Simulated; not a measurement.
Basis sets compared for HfCp(NMe2)3 (C₁₁H₂₃HfN₃). Total charge 0; singlet. Geometry PBE-D4/def2-SVP. The program on 2 threads of AMD EPYC 7R13 on a shared host and a share (18 GiB) of an NVIDIA H100 80GB HBM3; times are rough, and most runs start from earlier orbitals.

Cartesian coordinates in Å:
```
Hf -0.0572 0.2659 0.1202
C -0.5938 2.7653 0.1238
C 0.6046 2.6454 0.8879
C 0.2906 1.9419 2.0867
C -1.1041 1.6318 2.0682
C -1.6513 2.1427 0.8568
H -0.6965 3.2607 -0.8510
H 1.5940 3.0257 0.6046
H 1.0009 1.6947 2.8862
H -1.6567 1.0951 2.8501
H -2.7000 2.0791 0.5401
N 0.0341 -1.3652 1.4029
C -0.2024 -2.6800 0.8208
C 0.2785 -1.4732 2.8262
H 0.6830 -3.3528 0.9432
H -0.4173 -2.6005 -0.2643
H -1.0687 -3.2007 1.3010
H 0.4661 -0.4845 3.2855
H -0.5840 -1.9406 3.3655
H 1.1692 -2.1134 3.0456
N 1.7427 0.1841 -0.8950
C 2.1065 1.2039 -1.8574
C 2.8137 -0.7674 -0.6736
H 2.9957 1.8041 -1.5353
H 1.2707 1.9162 -2.0287
H 2.3608 0.7641 -2.8539
H 2.5036 -1.5430 0.0544
H 3.1109 -1.2844 -1.6199
H 3.7389 -0.2789 -0.2750
N -1.3877 -0.3566 -1.3446
C -2.7702 -0.6014 -0.9862
C -1.1440 -0.5421 -2.7599
H -3.4830 0.1025 -1.4880
H -2.9250 -0.5016 0.1106
H -3.0944 -1.6365 -1.2615
H -0.0745 -0.3763 -2.9976
H -1.4054 -1.5786 -3.0936
H -1.7484 0.1546 -3.3949
```

In the def2 sets Hf takes a core potential; there is no spin–orbit coupling. Single mean-field runs in def2-TZVP are fitted with def2-universal-jkfit.

Binding counts from free atoms (Hf triplet, C triplet, H doublet, N quartet) in the same basis, without a counterpoise term.

```csv
level,functions,energy (Eh),HOMO (eV),LUMO (eV),binding per atom (eV),wall time
PBE-D4/def2-SVP,343,-644.2165,-4.39,-0.91,4.45,2.7 s
PBE0-D4/def2-SVP,343,-644.2593,-5.58,-0.08,4.38,2.6 s
```

**Question.** Estimate the rows for PBE-D4/def2-TZVP (with forces), PBE0-D4/def2-TZVP (with forces).

**Answer.** 
```csv
level,functions,energy (Eh),HOMO (eV),LUMO (eV),binding per atom (eV),wall time
PBE-D4/def2-TZVP (with forces),612,-644.8717,-4.48,-1.01,4.41,4.5 s
PBE0-D4/def2-TZVP (with forces),612,-644.9045,-5.63,-0.15,4.33,5 s
```
